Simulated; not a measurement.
Input:

Input:
```yaml
crystal:
  periodic: [false, false, false]
  atoms:
    - {symbol: F, position_ang: [-1.12968485, -0.21998396, 0.01408414]}
    - {symbol: C, position_ang: [-0.02344835, 0.49606341, 0.02044072]}
    - {symbol: F, position_ang: [1.14531708, -0.11072499, -0.02771129]}
basis:
  gaussian:
    orbitals: def2-TZVP
hamiltonian:
  xc: b3lyp
  dispersion: d3bj
magnetization: {spin_polarized: true, initial_magnetization: 2}
phonons: {temperatures: {t_min: 298.15, t_max: 298.15, t_step: 100}}
```

**Question.** Predict the final energy.

**Answer.** -237.72428 Eh (B3LYP-D3(BJ)/def2-TZVP). This is triplet CF2, as set in the input, an excited state; the ground state of CF2 is a closed-shell singlet. The basis has 93 functions.
